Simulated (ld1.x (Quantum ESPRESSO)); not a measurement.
# LDA (PZ) PAW dataset for Fm, scalar-relativistic all-electron reference.

Fm, PAW, made with ld1.x (Quantum ESPRESSO) 7.5 (LDA (PZ), scalar-relativistic). Core [Rn], reference 5f12 6d0 7s1 7p0 (charge +1). Waves: 7s (bound): rcut 2.10, rcutus 2.55 bohr; 7s channel at -0.1 Ry: rcut 2.10, rcutus 2.55 bohr; 7p (bound, empty): rcut 3.50, rcutus 4.40 bohr; 7p channel at -0.05 Ry: rcut 3.50, rcutus 4.40 bohr; 6d (bound, empty): rcut 1.65, rcutus 2.30 bohr; 6d channel at 1.95 Ry: rcut 1.65, rcutus 2.30 bohr; 5f (bound): rc 0.40 bohr; 5f channel at 0.45 Ry: rc 0.40 bohr. Local part: all-electron potential smoothed inside 0.30 bohr (lloc = -1). Core correction: Bessel-smoothed model core, default radius (core density twice the valence density). Augmentation charge: GAUSS, radius 0.35 bohr.

Task: Does this generation succeed?

Result: No. ld1.x (Quantum ESPRESSO) 7.5 stopped with "invmat: error in DGETRF": a PAW channel has rcut = rcutus, so it is not pseudised and its block of the matrix B = ⟨φ|χ⟩ is zero.

Cost: the calculation behind this lasted 0.16 s of wall time on one thread (processor not recorded).
